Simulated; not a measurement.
Calculated with an electronic-structure code (gas phase, PBE0-D4/def2-TZVP geometries, no zero-point term in ΔE). CCSD(T)/CBS is the MP2 limit (def2-TZVPP, def2-QZVPP) plus CCSD(T) − MP2 in def2-TZVPP, frozen cores. This one scheme is used for every species. Functionals use def2-TZVPP. B3LYP here is the variant with VWN-RPA as its local correlation; programs differ in this. def2 core potentials past Kr. For Sn outer-core shells are correlated without core-valence functions, which leaves a few kJ/mol of doubt a bond.

Reaction (formal exchange of groups at a C–Cl bond): `C=C=C(F)Cl` + `[SnH4]` → `C=C=[C](F)[SnH3]` + HCl

`C=C=C(F)Cl`:

```xyz
7

C    -0.368    0.778    1.076
C    -0.070    0.046    0.046
C     0.247   -0.685   -0.978
F    -0.633   -1.064   -1.901
Cl    1.823   -1.268   -1.295
H    -0.684    0.331    2.015
H    -0.315    1.862    1.035
```

`[SnH4]`:

Z-matrix (Å, degrees):
```
Sn
H 1 1.704
H 1 1.704 2 109.5
H 1 1.704 2 109.5 3 -120.0
H 1 1.704 2 109.5 3 120.0
```

`C=C=[C](F)[SnH3]`:

Cartesian coordinates in Å:
```
C 0.199 -2.211 -0.612
C -0.378 -1.084 -0.312
C -0.861 0.082 0.000
F -2.200 0.299 0.024
Sn 0.360 1.767 0.503
H 0.467 -2.454 -1.636
H 0.422 -2.952 0.151
H 0.039 3.025 -0.602
H 1.979 1.257 0.399
H -0.027 2.271 2.085
```

HCl:

Cartesian coordinates in Å:
```
Cl -0.298 0.381 0.418
H 0.298 -0.381 -0.418
```

| level | ΔE (kJ/mol) |
| --- | --- |
| PBE-D4 | -43.7 |
| PBE0-D4 | -46.6 |
| B3LYP-D4 | -50.3 |
| ωB97X-V | -49.0 |
| B2PLYP | -52.2 |
| HF/def2-TZVPP | -53.1 |
| MP2/def2-TZVPP | -60.0 |
| CCSD/def2-TZVPP | -57.7 |

(1) What does CCSD(T)/CBS give? (Best estimate.)

Largest T1 diagnostic among the species: 0.014.

Answers

(1) The calculation gave: -61.9 kJ/mol. The listed levels differ from it by 18.2, 15.3, 11.6, 12.9, 9.7, 8.8, 1.9, 4.2 kJ/mol.

From PBE to PBE0 (25 % exact exchange), in def2-TZVPP and without D4, ΔE moves by −3.0 kJ/mol. In def2-TZVPP, CCSD(T) changes the Hartree–Fock value by −4.2 kJ/mol (the triples alone add +0.4 kJ/mol) and MP2 changes it by −6.9 kJ/mol.

CCSD(T)/CBS has its own doubt, a few kJ/mol and more with outer-core shells, so smaller differences from it don't rank the levels.

Wall times of runs on species here (2 to 10 atoms): PBE-D4/def2-TZVPP single point (4 runs), 0.25 to 2.9 s each on 2 to 4 threads; CCSD(T)/def2-QZVPP single point (2 runs), 0.95 to 3.9 s each on 2 threads, plus one NVIDIA H100 GPU for one of the runs; PBE0-D4/def2-TZVP relaxation (4 runs), 0.65 to 50 s each on 2 to 4 threads; CCSD(T)/def2-TZVPP single point (4 runs), 0.25 s to 1.7 min each on 2 to 4 threads. They ran on various AMD EPYC and Arm Neoverse processors (where recorded). Some hosts and some GPUs were shared with other jobs. The program was a development build.
